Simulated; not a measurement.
Spin states of [CuF]+, started from a rough parent molecule geometry. Each multiplicity (2, 4) was relaxed separately from this start (or a copy with other small noise):

```xyz
2

Cu    -0.4559    -0.3950    -0.6125
F      0.4559     0.3950     0.6125
```

Charge 1. Energies are electronic, without zero-point terms. Only these multiplicities were tried. The multiplicity alone is fixed; the spatial state is the one that the search reached.

Question: Which multiplicity is lowest with B3LYP (VWN5)/def2-TZVP (unrestricted), and by how much?

Answer: Doublet < quartet. The doublet lies lowest; the quartet follows 93.0 kcal/mol above it.

```tsv
state	ΔE (kcal/mol)	<S²>	point group	bonding	Hessian
doublet	0.0	0.75	C∞v	same bonds	minimum
quartet	93.0	3.75	C∞v	Cu–F bond broken (loose contact)	minimum
```

- doublet: Bond lengths (Å): Cu1–F2 1.706.
- quartet: Distance (Å): Cu1–F2 2.316.
